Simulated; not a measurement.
The numbers below are computed, except where a source is named.
The nobelium ion No+, 101 electrons, occupied as [Rn] 5f14 7s1 (the NIST ground configuration).

Code: a radial shooting solver on a logarithmic mesh with Libxc functionals. Model: Dirac Kohn-Sham, PBE, spin-unpolarised, spherical densities, finite nucleus; Fermi nuclear charge, rms radius 5.9 fm (estimated from 0.836 A^(1/3) + 0.57 fm).

Energy parts (Ry):
total: -73518.9250
kinetic: 96019.7877
electron-nucleus: -195354.1709
Hartree: 26981.7544
exchange-correlation: -1166.2962

Orbitals (lengths in bohr, moments of r in powers of bohr):
| orbital | occ. | eigenvalue (Ry) | <r^4> |
|---|---|---|---|
| 1s1/2 | 2 | -10986.17 | 1.109e-07 |
| 2s1/2 | 2 | -2137.499 | 0.00001418 |
| 2p1/2 | 2 | -2072.383 | 7.781e-06 |
| 2p3/2 | 4 | -1595.667 | 0.00001798 |
| 3s1/2 | 2 | -556.7590 | 0.0005041 |
| 3p1/2 | 2 | -526.0755 | 0.0004171 |
| 3p3/2 | 4 | -413.3117 | 0.0007648 |
| 3d3/2 | 4 | -365.0925 | 0.0004708 |
| 3d5/2 | 6 | -343.7748 | 0.0005551 |
| 4s1/2 | 2 | -150.0842 | 0.009740 |
| 4p1/2 | 2 | -135.6353 | 0.009625 |
| 4p3/2 | 4 | -104.7539 | 0.01640 |
| 4d3/2 | 4 | -82.00134 | 0.01622 |
| 4d5/2 | 6 | -76.58463 | 0.01863 |
| 4f5/2 | 6 | -46.60206 | 0.01689 |
| 4f7/2 | 8 | -45.07960 | 0.01803 |
| 5s1/2 | 2 | -34.99232 | 0.1558 |
| 5p1/2 | 2 | -28.93059 | 0.1779 |
| 5p3/2 | 4 | -20.80317 | 0.3086 |
| 5d3/2 | 4 | -11.94470 | 0.4676 |
| 5d5/2 | 6 | -10.75263 | 0.5494 |
| 6s1/2 | 2 | -5.16397 | 3.902 |
| 6p1/2 | 2 | -3.35315 | 6.382 |
| 6p3/2 | 4 | -2.14081 | 14.73 |
| 5f5/2 | 6 | -1.02532 | 4.136 |
| 5f7/2 | 8 | -0.85369 | 5.336 |
| 7s1/2 | 1 | -0.71909 | 264.0 |

The highest occupied level is 7s1/2 at -9.784 eV. The electron density at the nucleus is 1.449e+07 e/bohr^3. Summed over all electrons, <r^2> = 65.22 bohr^2, which gives a Langevin (diamagnetic) susceptibility term of -51.7 x 10^-6 cm^3/mol. The density falls to 0.001 e/bohr^3 at r = 4.30 bohr. For comparison, the ionisation energy in NIST's Atomic Spectra Database is 12.93 eV (theoretical). In exact Kohn-Sham theory the highest level is minus the ionisation energy, but local and semilocal functionals leave it too shallow, through self-interaction and a potential that decays too fast; potentials with the right tail come closer.

Beside tabulated values, note that spin-unpolarised runs miss the spin-polarisation part of the exchange energy of open shells.

The calculation behind this needed 0.16 s (wall time) on one thread (processor not recorded).
